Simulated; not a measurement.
Values are calculated unless marked as measured or tabulated.
Fm XXVIII, configuration [Xe] 4f14 5d5. Level of theory: Dirac Kohn-Sham, exchange-only PBE, spin-unpolarised, spherical densities, finite nucleus; open shells fill j = l - 1/2 first; Fermi nuclear charge, rms radius 5.89 fm (estimated from 0.836 A^(1/3) + 0.57 fm) (a radial shooting solver on a logarithmic mesh with Libxc functionals).

Unscreened Slater integrals over Kohn-Sham orbitals (cm^-1). Large and small components are both included.

integral          value
F0(5d5/2,5d5/2)  296150
F2(5d5/2,5d5/2)  157060
F4(5d5/2,5d5/2)  108750
F0(5d5/2,5d3/2)  299900
F2(5d5/2,5d3/2)  158770
G2(5d5/2,5d3/2)  158030
G4(5d5/2,5d3/2)  109450
F0(5d5/2,5p3/2)  306000
F2(5d5/2,5p3/2)  162300
G1(5d5/2,5p3/2)  205470
G3(5d5/2,5p3/2)  131250
F0(5d5/2,5p1/2)  319470
G3(5d5/2,5p1/2)  120790
F0(5d3/2,5d3/2)  303870
F2(5d3/2,5d3/2)  160960
F0(5d3/2,5p3/2)  310290
F2(5d3/2,5p3/2)  165090
G1(5d3/2,5p3/2)  209500
G3(5d3/2,5p3/2)  134080
F0(5d3/2,5p1/2)  324690
G1(5d3/2,5p1/2)  201190
F0(5p3/2,5p3/2)  317380
F2(5p3/2,5p3/2)  170700
F0(5p3/2,5p1/2)  333080
G2(5p3/2,5p1/2)  164700
F0(5p1/2,5p1/2)  353100

Cost: the run behind this needed 0.16 s on one thread (processor not recorded).
